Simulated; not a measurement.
`[Br][Al]1[O][SiH2]1`. Charge 0, multiplicity 1.

Cartesian coordinates in Å:
```
Br -0.3829 1.1338 -3.2692
Al -0.0415 0.5483 -1.1392
O -0.6011 -0.8503 -0.2783
Si 0.2357 -0.1505 1.0023
H -0.5980 0.2555 2.1654
H 1.3879 -0.9367 1.5190
```

(1) List the harmonic frequencies (cm⁻¹, unscaled) at PBE0-D4/def2-TZVP. (Estimate.)

(2) Is this a minimum?

(3) Give the ideal-gas thermochemistry at 298.15 K and 1 bar (rigid rotor, harmonic oscillator; point group Cs, symmetry number 1).

(4) And at 400, 500, 600, 800 and 1000 K?

Answers

(1) Computed: 107, 123, 265, 427, 521, 642, 661, 796, 867, 982, 2204, 2215.

(2) Yes, all 12 modes are real.

(3) Zero-point energy 58.7 kJ/mol; H(298) − E = 76.0 kJ/mol; entropy 330.3 J/(mol·K), of which translation 171.6, rotation 114.0, vibration 44.7; G(298) − E = -22.5 kJ/mol.

(4) 
```
T (K)  H − E (kJ/mol)  S (J/mol/K)  G − E (kJ/mol)
  400            85.0        356.1           -57.5
  500            94.7        377.7           -94.2
  600           105.0        396.6          -132.9
  800           127.1        428.3          -215.5
 1000           150.4        454.3          -303.9
```

Wall times of runs on this molecule (6 atoms): PBE0-D4/def2-TZVP relaxation, 30 s; PBE0-D4/def2-TZVP vibrational analysis, 1.9 min. They ran on 2 threads of Arm Neoverse V2. The hosts were shared with other jobs. The program was a development build.
